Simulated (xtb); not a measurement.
In7Sb7H20 rod of 2 cages (charge 0, multiplicity 1), GFN2-xTB in xtb 6.7.1. Convergence was not reached.

```
xtb start.xyz --ohess tight --gfn 2 --chrg 0 --uhf 0 --iterations 400

# start.xyz
34

In     2.431000    -0.809000    -0.809000
Sb     0.811000    -2.429000     0.811000
Sb     0.811000     0.811000    -2.429000
Sb     4.051000     0.811000     0.811000
In    -0.809000    -4.049000    -0.809000
In    -0.809000    -0.809000    -4.049000
In    -0.809000    -0.809000     2.431000
In    -0.809000     2.431000    -0.809000
In     2.431000     2.431000     2.431000
Sb    -2.429000    -2.429000    -2.429000
Sb    -2.429000     0.811000     0.811000
Sb     0.811000     0.811000     4.051000
Sb     0.811000     4.051000     0.811000
In    -4.049000    -0.809000    -0.809000
H      3.452900    -1.830900    -1.830900
H      1.815600    -3.433600     1.815600
H      1.815600     1.815600    -3.433600
H      5.055600    -0.193600     1.815600
H      5.055600     1.815600    -0.193600
H      0.212900    -5.070900    -1.830900
H     -1.830900    -5.070900     0.212900
H      0.212900    -1.830900    -5.070900
H     -1.830900     0.212900    -5.070900
H     -1.830900    -1.830900     3.452900
H     -1.830900     3.452900    -1.830900
H      3.452900     3.452900     3.452900
H     -3.433600    -3.433600    -3.433600
H     -3.433600     1.815600     1.815600
H     -0.193600     1.815600     5.055600
H      1.815600    -0.193600     5.055600
H     -0.193600     5.055600     1.815600
H      1.815600     5.055600    -0.193600
H     -5.070900     0.212900    -1.830900
H     -5.070900    -1.830900     0.212900
```

The last lines of the output:

```
        37        1.8831           -0.7706866             -20.9714
        38        1.7586           -0.7699325             -20.9509 (HOMO)
        39        0.3586           -0.7666007             -20.8603 (LUMO)
        40                         -0.7506020             -20.4249
        41                         -0.7385875             -20.0980
        42                         -0.7313618             -19.9014
        43                         -0.6875803             -18.7100
       ...                                ...                  ...
       146                          5.3960960             146.8352
      -------------------------------------------------------------
                  HL-Gap            0.0033318 Eh            0.0907 eV
             Fermi-level           -0.7680457 Eh          -20.8996 eV


         :::::::::::::::::::::::::::::::::::::::::::::::::::::
         ::                     SUMMARY                     ::
         :::::::::::::::::::::::::::::::::::::::::::::::::::::
         :: total energy             -83.449756756710 Eh    ::
         :: gradient norm             12.421086564330 Eh/a0 ::
         :: HOMO-LUMO gap              0.090663938438 eV    ::
         ::.................................................::
         :: SCC energy               -83.526684209038 Eh    ::
         :: -> isotropic ES          -72.181427196257 Eh    ::
         :: -> anisotropic ES         -1.160877043071 Eh    ::
         :: -> anisotropic XC          1.883287893765 Eh    ::
         :: -> dispersion             -0.075205994070 Eh    ::
         :: repulsion energy           0.076927452328 Eh    ::
         :: add. restraining           0.000000000000 Eh    ::
         :: total charge              -0.000000000000 e     ::
         :::::::::::::::::::::::::::::::::::::::::::::::::::::

last geometry written to: xtblast.xyz

########################################################################
[ERROR] Program stopped due to fatal error
-7- Geometry optimization failed
-6- xtb_geoopt: Trying to recover from failed geometry optimization
-5- xtb_geoopt: Geometry optimization did not converge
-4- optimizer_ancopt: Could not relax/optimize structure
-3- optimizer_relax: SCF not converged, aborting...
-2- xtb_calculator_singlepoint: Electronic structure method terminated
-1- scf: Self consistent charge iterator did not converge
########################################################################
```
